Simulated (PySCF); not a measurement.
## Correlation energy of Ra⁺ (radium, charge +1)

Starting occupation: [Rn] 7s1, 7s1/2 with m_j = +1/2. All numbers are calculated (PySCF 2.14, X2C-1e with screened-nucleus spin-orbit coupling, Gaussian nucleus, in dyall-v2z (27s24p15d8f, 230 functions)). Frozen: [Xe] 4f14 5d10; 9 electrons correlated; the 234 highest virtual spinors left out.

MP2 pair energies summed by pair of shells (mhartree):

```json
{"pair": "6p3/2-6p3/2", "energy": "-36.60", "share (%)": "31.9"}
{"pair": "6p1/2-6p3/2", "energy": "-32.57", "share (%)": "28.4"}
{"pair": "6p3/2-7s1/2", "energy": "-12.45", "share (%)": "10.8"}
{"pair": "6p3/2-6s1/2", "energy": "-10.87", "share (%)": "9.5"}
{"pair": "6p1/2-6p1/2", "energy": "-7.82", "share (%)": "6.8"}
{"pair": "6p1/2-6s1/2", "energy": "-5.41", "share (%)": "4.7"}
{"pair": "6p1/2-7s1/2", "energy": "-4.46", "share (%)": "3.9"}
{"pair": "6s1/2-6s1/2", "energy": "-3.70", "share (%)": "3.2"}
{"pair": "6s1/2-7s1/2", "energy": "-0.93", "share (%)": "0.8"}
```

Total MP2 correlation energy: -114.81 mhartree.

This basis was not built for core-valence correlation, so the inner-shell part is incomplete.

Cost: the PySCF run behind this took 1.4 s (wall time) on 4 threads of Arm Neoverse N1. The host was shared, so the time is rough. Work shared with other runs, such as the integrals, isn't counted.
